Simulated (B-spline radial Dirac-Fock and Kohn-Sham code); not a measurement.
Ionisation of each subshell: Po⁵³⁺

System: polonium as Po⁵³⁺ in the configuration [Ar] 3d10 4s2 4p1; nuclear rms radius 5.5628 fm (A = 209).

Input file task.json (cfg lists n, l and occupation; rrms is the nuclear radius in fm):

```json
{"items": [{
  "Z": 84,
  "q": 53,
  "cfg": [[1, 0, 2], [2, 0, 2], [2, 1, 6], [3, 0, 2], [3, 1, 6], [3, 2, 10], [4, 0, 2], [4, 1, 1]],
  "A": 209,
  "rrms": 5.5628,
  "do": ["binding"]
}]}
```

Run with: `python xray_run.py task.json out`

The computed values come from a B-spline atomic structure program: Dirac-Fock (average of configuration) total-energy differences with a finite nucleus, the Breit interaction including its frequency dependence, and self-energy and vacuum-polarisation corrections. Correlation energy is missing from these numbers. Energies are counted from the vacuum level.

All terms are in eV, carry their sign (relaxation lowers the binding energy) and add up to the binding energy; ⟨r⟩ is the mean radius of the orbital in the initial state.

```
  subshell  −ε (Koopmans)  relaxation    Gaunt  retardation  self-energy  vacuum polarisation  binding energy  ⟨r⟩ (bohr)
    K (1s)        96728.1      -57.00  -386.85        36.20      -238.49                52.56         96134.5       0.016
   L1 (2s)        20010.1      -21.19   -46.07         3.53       -36.93                 7.73         19917.2       0.065
L2 (2p1/2)        19328.5      -25.77   -77.42         7.84        -1.81                 0.62         19232.0       0.053
L3 (2p3/2)        16858.5      -21.79   -51.54        11.54        -3.20                -0.25         16793.2       0.062
   M1 (3s)         7004.5       -3.81   -10.16         0.87        -8.97                 1.84          6984.3       0.165
M2 (3p1/2)         6703.1       -4.63   -16.61         1.55        -0.67                 0.16          6682.9       0.156
M3 (3p3/2)         6117.2       -3.68   -10.98         2.56        -0.89                -0.08          6104.1       0.171
M4 (3d3/2)         5650.0       -5.24    -8.01         0.85         0.58                -0.09          5638.1       0.148
M5 (3d5/2)         5525.9       -4.79    -5.87         0.91         0.25                -0.08          5516.3       0.152
   N1 (4s)         3391.1       -0.37    -3.56         0.39        -3.00                 0.62          3385.2       0.328
 N2,3 (4p)         3142.9       -0.35    -4.35         0.86        -0.28                 0.00          3138.8       0.344
```

For the deepest level, K (1s), the Breit terms make up -0.365 % of the binding energy, QED -0.193 % and orbital relaxation -0.059 %.

Spin-orbit splittings: 2p 2438.8 eV, 3p 578.8 eV, 3d 121.8 eV.

Going to the tabulated ground configuration of the next ion removes an electron from N2,3 (4p), computed at 3138.8 eV. NIST lists 3268 ± 5 eV as the ionisation energy of this species (theoretical), +129.24 eV from the computed value. Where a p, d or f shell is open in either ion the computed value averages over both j values and all terms, while the table refers to the lowest levels; that difference holds spin-orbit splitting (largest in heavy or highly charged ions), term energies where several electrons share open shells, and correlation, and it can reach 10 % or more.
